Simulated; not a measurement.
Pa2+, configuration [Rn] 5f2 6d1. All-electron calculation, scalar-relativistic Kohn-Sham, LDA (Slater exchange, Perdew-Wang correlation), spin-polarised, spherical densities, finite nucleus; open shells are filled with parallel spins first (spin-orbit coupling, left out, can overturn this in heavy ions); Fermi nuclear charge, rms radius 5.6995 fm. Program: a radial shooting solver on a logarithmic mesh with Libxc functionals.

Normalised radial functions P(r) = r R(r), r in bohr:

r         6s down  5f down
0.001619   0.0850   0.0000
0.0019     0.0927   0.0000
0.002211   0.1000   0.0000
0.002575   0.1072   0.0000
0.002997   0.1140   0.0000
0.003517   0.1202   0.0000
0.004095   0.1248   0.0000
0.004767   0.1275   0.0000
0.005594   0.1276   0.0000
0.006512   0.1243   0.0000
0.007581   0.1168   0.0000
0.008897   0.1034   0.0001
0.01036    0.0847   0.0001
0.01206    0.0594   0.0002
0.01415    0.0257   0.0004
0.01647   -0.0125   0.0006
0.01918   -0.0552   0.0010
0.0225    -0.1018   0.0018
0.0262    -0.1431   0.0030
0.0305    -0.1753   0.0050
0.03579   -0.1919   0.0084
0.04167   -0.1837   0.0135
0.04851   -0.1466   0.0214
0.05692   -0.0749   0.0340
0.06627    0.0188   0.0516
0.07714    0.1231   0.0764
0.08981    0.2151   0.1098
0.1054     0.2682   0.1553
0.1227     0.2507   0.2079
0.1428     0.1552   0.2667
0.1676    -0.0149   0.3286
0.1951    -0.1986   0.3778
0.2272    -0.3393   0.4049
0.2666    -0.3712   0.3955
0.3103    -0.2563   0.3395
0.3613    -0.0196   0.2326
0.424      0.2779   0.0688
0.4936     0.4937  -0.1229
0.5746     0.5453  -0.3292
0.6743     0.3756  -0.5349
0.785      0.0382  -0.6942
0.9139    -0.3701  -0.8005
1.072     -0.7440  -0.8471
1.248     -0.9507  -0.8328
1.453     -0.9800  -0.7722
1.706     -0.8508  -0.6745
1.986     -0.6438  -0.5645
2.312     -0.4254  -0.4507
2.691     -0.2445  -0.3426
3.158     -0.1161  -0.2421
3.676     -0.0483  -0.1632
4.28      -0.0167  -0.1022
5.022     -0.0043  -0.0567
5.847     -0.0009  -0.0290
6.807     -0.0002  -0.0130
7.988     0.0000  -0.0047
9.299     0.0000  -0.0015

6s down: eigenvalue -58.064 eV, 5 radial nodes at r = 0.0157, 0.0644, 0.166, 0.365, 0.797 bohr, <r> = 1.51 bohr, 90 % of the charge inside 2.14 bohr. 5f down (empty): eigenvalue -14.643 eV, 1 radial node at r = 0.449 bohr, <r> = 1.54 bohr, 90 % of the charge inside 2.52 bohr.

The run behind this took 4 s on one thread (processor not recorded).
